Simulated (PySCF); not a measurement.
An unknown is described by computed data only.

Formula: C5H12FN.

| Quantity | Value |
| --- | --- |
| 13C NMR | chemical shifts (computed TMS as zero) by class: 88.1 (1 C), 57.5 (1 C), 46.4 (1 C), 18.1 (1 C), 17.4 (1 C) ppm [GIAO KT2/pcSseg-1] |
| Triplet | lowest triplet excitation (Tamm–Dancoff): 5.86 eV [TDA PBE0/def2-SVPD] |
| UV, strongest line | among the 10 lowest singlet transitions: S6 at 7.93 eV (156 nm, f = 0.052) [TDDFT PBE0/def2-SVPD] |
| XPS | C1s 290.5, C1s 290.7, C1s 291.4, C1s 291.4, C1s 292.7, N1s 404.7, F1s 692.3 eV [ΔSCF SCAN, pcX-2 on the ionised atom, pcseg-1 elsewhere, spin-free X2C] |
| Couplings | largest of the computed one-bond spin–spin couplings (means over like bonds): 19F–13C -237.8, 13C–1H +160.8, 13C–1H +149.2, 13C–1H +139.2, 13C–1H +136.8, 13C–1H +133.0, 13C–1H +132.4 (×3), 13C–1H +132.4 (×3) Hz [B3LYP/pcJ-1, spin–dipole term left out for some pairs] |
| UV, first state | lowest singlet excitation: 6.06 eV (205 nm, f = 0.007) [TDDFT PBE0/def2-SVPD] |
| Rotational structure | rotational constants A, B, C: 6.039, 1.148, 1.030 GHz [PBE0-D3(BJ)/def2-SVP] |
| Polarisability | 73.6 au [PBE0/def2-SVPD] |
| Valence photoelectron | vertical ionisation energy: 8.67 eV [ΔSCF PBE0/def2-SVPD] |

Electronic properties: PySCF, gas phase, density fitting. Levels stand in brackets. NMR shifts are as computed; neighbouring signals can stand in another order in a measured spectrum. Geometry: PBE0-D3(BJ)/def2-SVP, one conformer, isolated molecule. NMR classes are plain means over equivalent atoms (diastereotopic ones count apart unless rotation or inversion swaps them), as if these changed places fast.

Problem. Propose a structure and show how it fits.

Solution. Numbering: `[CH3:1][CH2:2][NH:3][C@@H:4]([CH3:5])[CH2:6][F:7]`. Its formula, C5H12FN, gives 0 degrees of unsaturation, so no ring and no π bond. 5 carbons fall into 5 classes; from least to most shielded: sp3 C–F carbon [C6] (88.1 ppm), sp3 carbon bound to nitrogen [C4] (57.5 ppm), sp3 carbon bound to nitrogen [C2] (46.4 ppm), methyl carbon [C1] (18.1 ppm), methyl carbon [C5] (17.4 ppm). The couplings run between: -237.8 Hz, alkyl fluorine [F7] and sp3 C–F carbon [C6]; +160.8 Hz, sp3 C–F carbon [C6] and its hydrogen; +149.2 Hz, sp3 C–F carbon [C6] and its hydrogen; +139.2 Hz, sp3 carbon bound to nitrogen [C2] and its hydrogen; +136.8 Hz, sp3 carbon bound to nitrogen [C4] and its hydrogen; +133.0 Hz, sp3 carbon bound to nitrogen [C2] and its hydrogen; +132.4 Hz, methyl carbon [C5] and its hydrogen (with 2 like pairs); +132.4 Hz, methyl carbon [C1] and its hydrogen (with 2 like pairs). The core levels belong to: C1s 290.5 eV, methyl carbon [C5]; C1s 290.7 eV, methyl carbon [C1]; C1s 291.4 eV, sp3 carbon bound to nitrogen [C2]; C1s 291.4 eV, sp3 carbon bound to nitrogen [C4]; C1s 292.7 eV, sp3 C–F carbon [C6]; N1s 404.7 eV, secondary amine nitrogen [N3]; F1s 692.3 eV, alkyl fluorine [F7]. The first electron is taken from the HOMO, whose largest Löwdin shares are 0.57 on the secondary amine nitrogen, 0.11 on an sp3 carbon bound to nitrogen, 0.07 on an sp3 carbon bound to nitrogen and 0.06 on a methyl carbon. The optimised geometry has point group C1 and is an asymmetric top. Structure: `CCN[C@@H](C)CF`. The assignments are read from this structure; whether some other isomer fits the data as well wasn't checked. The mirror image fits equally.

Shape of the structure used: `[CH3:1][CH2:2][NH:3][C@@H:4]([CH3:5])[CH2:6][F:7]`: C1–C2–N3–C4 177°, C2–N3–C4–C5 73°, N3–C4–C6–F7 177°.

One-bond C–F couplings are unscaled; at this level they come out some 30 % too large in size.

Time and hardware: 5 timed runs behind this (inputs of 19 atoms) took 35 s to 1.8 min of wall time each (median 91 s), on one thread of Arm Neoverse V1. Of these: KT2/pcSseg-1 NMR shielding, 35 s; PBE0-D3(BJ)/def2-SVP geometry optimisation, 45 s; TDDFT PBE0/def2-SVPD, 91 s; B3LYP/pcJ-1 indirect spin-spin coupling, 1.8 min. This isn't a like-for-like benchmark. The hosts were shared with other jobs, which can slow a run.
